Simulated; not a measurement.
Lr III, 101 electrons, occupied as [Xe] 4f14 5d10 5f14 6p6 7s1 7p2 (not the ground configuration).

Method: scalar-relativistic Kohn-Sham, TASK exchange with Perdew-Wang LDA correlation, spin-polarised, spherical densities, finite nucleus; open shells are filled with parallel spins first (spin-orbit coupling, left out, can overturn this in heavy ions); meta-GGA in the generalised Kohn-Sham scheme; Fermi nuclear charge, rms radius 5.95 fm (estimated from 0.836 A^(1/3) + 0.57 fm); computed with a radial shooting solver on a logarithmic mesh with Libxc functionals.

Energy parts (eV):
| part | energy |
|---|---|
| total | -1020088.87 |
| kinetic | 1268120.27 |
| electron-nucleus | -2642624.61 |
| Hartree | 370090.34 |
| exchange-correlation | -15674.86 |

Orbitals (lengths in bohr, moments of r in powers of bohr):
orbital  occ.  eigenvalue (eV)       <r^4>
1s up       1        -153966.0   1.046e-07
1s down     1        -153966.0   1.046e-07
2s up       1        -30204.09  0.00001347
2s down     1        -30204.06  0.00001347
2p up       3        -23931.30  0.00001407
2p down     3        -23931.27  0.00001407
3s up       1        -7935.408   0.0004746
3s down     1        -7935.390   0.0004746
3p up       3        -6233.819   0.0006280
3p down     3        -6233.799   0.0006280
3d up       5        -5006.456   0.0004951
3d down     5        -5006.434   0.0004951
4s up       1        -2183.464    0.009095
4s down     1        -2183.422    0.009095
4p up       3        -1628.647     0.01355
4p down     3        -1628.599     0.01355
4d up       5        -1159.000     0.01657
4d down     5        -1158.948     0.01657
4f up       7        -692.6731     0.01628
4f down     7        -692.6270     0.01628
5s up       1        -540.0903      0.1453
5s down     1        -539.9999      0.1453
5p up       3        -360.2138      0.2520
5p down     3        -360.1312      0.2519
5d up       5        -195.9901      0.4727
5d down     5        -195.8824      0.4727
5f up       7         -44.7714       2.129
5f down     7         -44.5796       2.027
6p up       3         -61.0226       7.788
6p down     3         -61.0810       7.167
7s up       1         -24.9823       110.6
7p up       2         -16.3203       234.3

The highest occupied level is 7p up at -16.320 eV. The density falls to 0.001 e/bohr^3 at r = 4.87 bohr. Spin moment in Bohr magnetons: 3. Summed over all electrons, <r^2> = 75.46 bohr^2, which gives a Langevin (diamagnetic) susceptibility term of -59.8 x 10^-6 cm^3/mol. The spin density at the nucleus is 715.6 e/bohr^3 (1s -2.8, 2s 0.9, 3s 1.0, 4s -0.6, 5s 2.6, 7s 714.5). The electron density at the nucleus is 1.793e+07 e/bohr^3 (large components only).

Empty levels of this run are not shown, since the potential may be unsettled where no density lies.

Timing: the run behind this took 0.65 s of wall time on one thread (processor not recorded).
